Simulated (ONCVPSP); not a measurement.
**Logarithmic derivatives: einsteinium (Es), ONCV**

```
Element                 : einsteinium (Es)
Generator               : ONCVPSP 4.0.1
Type                    : optimised norm-conserving Vanderbilt (ONCV)
Functional              : LDA (Perdew-Wang 92)
Relativity              : scalar-relativistic
Frozen core             : [Xe] 4f14 5d10
Valence charge          : 21
Reference configuration : 5f11 6s2 6p6 7s1.75 7p0.25
Partial waves           : 6s+7s: rc 1.90 bohr, ncon 3, nbas 6, qcut 7.3 1/bohr, 2 projectors; 6p+7p: rc 3.05 bohr, ncon 4, nbas 9, qcut 4.8 1/bohr, 2 projectors; d scattering state at 0.32 Ha: rc 3.05 bohr, ncon 3, nbas 6, qcut 3.5 1/bohr, 2 projectors, debl 0.5 Ha; 5f: rc 1.40 bohr, ncon 4, nbas 8, qcut 12.3 1/bohr, local
Local potential         : the f channel
Core correction         : Teter function, fcfact 2.75, rcfact 1
```

In the d channel the program set the typed energies aside and used 0.050, 0.550 Ha.

The phase is arctan(r·R′/R) of the radial function R(r), unwrapped; energies in Ha, scanned from -4 to 5 Ha. A pole is an energy at which the radial function vanishes at the test radius. The pseudo phase is shifted by a multiple of π to meet the all-electron one at the reference energy, and phase errors are pseudo minus all-electron; the curves can meet again beyond the range given. Levels narrower than the energy grid can be missing from the lists of poles. Where the grid stepped over a known ghost or core level, its pole and its step of π were put in at the level’s energy.

| channel | radius (bohr) | reference energy (Ha) | poles, all-electron | poles, pseudo | unbroken range about the reference energy with phases within 0.05 rad | phase error 1 Ha above the reference energy (rad) |
| --- | --- | --- | --- | --- | --- | --- |
| s | 1.93 | -0.17 | -1.71 | -1.71 | the whole range | -0.001 |
| p | 3.10 | -0.04 | -0.87, 1.67 | -2.19, -0.87, 1.66, 4.94 | -2.2 to 2.7 | -0.001 |
| d | 3.10 | 0.05 | 0.37, 2.96 | -2.17, 0.37, 3.03 | -2.2 to 4.0 | +0.001 |
| f | 1.43 | -0.19 | 0.92 | 0.96 | below 2.7 | +0.007 |

Note: ghosts flagged at negative energy: s at -299.7 eV, p at -59.6 eV, d at -59.0 eV; no localised positive-energy state flagged. A true bound ghost makes a file unfit for plane-wave use.

Phases in the p channel:

```csv
E (Ha),all-electron,pseudo
-3.98,1.436,4.577
-3.74,1.430,4.572
-3.50,1.424,4.566
-3.26,1.417,4.559
-3.02,1.409,4.551
-2.78,1.400,4.542
-2.54,1.389,4.531
-2.30,1.375,4.517
-2.06,1.358,1.358
-1.82,1.335,1.335
-1.58,1.300,1.300
-1.34,1.233,1.233
-1.10,0.954,0.954
-0.86,-1.594,-1.594
-0.62,-1.819,-1.819
-0.38,-1.955,-1.955
-0.14,-2.173,-2.173
0.10,-2.722,-2.722
0.34,-3.753,-3.754
0.58,-4.275,-4.276
0.82,-4.475,-4.476
1.06,-4.577,-4.578
1.30,-4.642,-4.643
1.54,-4.689,-4.691
1.78,-4.730,-4.733
2.02,-4.769,-4.774
2.26,-4.813,-4.822
2.50,-4.870,-4.891
2.74,-4.963,-5.019
2.98,-5.172,-5.406
3.22,-5.952,-6.854
3.46,-7.197,-7.484
3.70,-7.535,-7.649
3.94,-7.656,-7.724
4.18,-7.719,-7.770
4.42,-7.759,-7.802
4.66,-7.787,-7.828
4.90,-7.809,-7.851
```

Timing: the ONCVPSP run behind this needed 8.7 s (wall time) on one thread (processor not recorded). The command was `oncvpsp.x < Es.dat > Es.out`.
